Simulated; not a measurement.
The numbers below are computed, except where a source is named.
These are the eigenvalues of the occupied orbitals of an atom or ion with whole-number occupations (eV). Code: a radial shooting solver on a logarithmic mesh with Libxc functionals. Model: Dirac Kohn-Sham, LDA (Slater exchange, Perdew-Wang correlation), spin-unpolarised, spherical densities, finite nucleus; Fermi nuclear charge, rms radius of each element as measured or else 0.836 A^(1/3) + 0.57 fm.

| orbital | eigenvalue |
|---|---|
| 1s1/2 | -128292.6 |
| 2s1/2 | -24380.19 |
| 2p1/2 | -23582.12 |
| 2p3/2 | -18847.99 |
| 3s1/2 | -6258.113 |
| 3p1/2 | -5886.184 |
| 3p3/2 | -4783.391 |
| 3d3/2 | -4188.950 |
| 3d5/2 | -3970.537 |
| 4s1/2 | -1652.765 |
| 4p1/2 | -1481.520 |
| 4p3/2 | -1187.573 |
| 4d3/2 | -913.7866 |
| 4d5/2 | -860.5020 |
| 4f5/2 | -499.6229 |
| 4f7/2 | -485.2331 |
| 5s1/2 | -395.0337 |
| 5p1/2 | -325.9396 |
| 5p3/2 | -252.2911 |
| 5d3/2 | -150.5470 |
| 5d5/2 | -139.5628 |
| 6s1/2 | -79.6265 |
| 6p1/2 | -59.0194 |
| 6p3/2 | -46.7974 |
| 5f5/2 | -31.1869 |
| 5f7/2 | -29.7699 |

Which element is it, and in what charge state? The configuration may be excited. Open shells, if any, fill j = l - 1/2 first.

Answer. Z = 96, curium, charge +3: Cm3+ in [Rn] 5f7. The list shows which subshells hold electrons but not how many an open one holds; the 1s level, -4714.7 hartree, gives Z - s = 97.1 by -(Z - s)^2/2, which with screening and relativity narrows Z to a few neighbours, and the depths of the outer levels then fix element, charge and occupations together.

The run behind this took 0.18 s on one thread (processor not recorded).
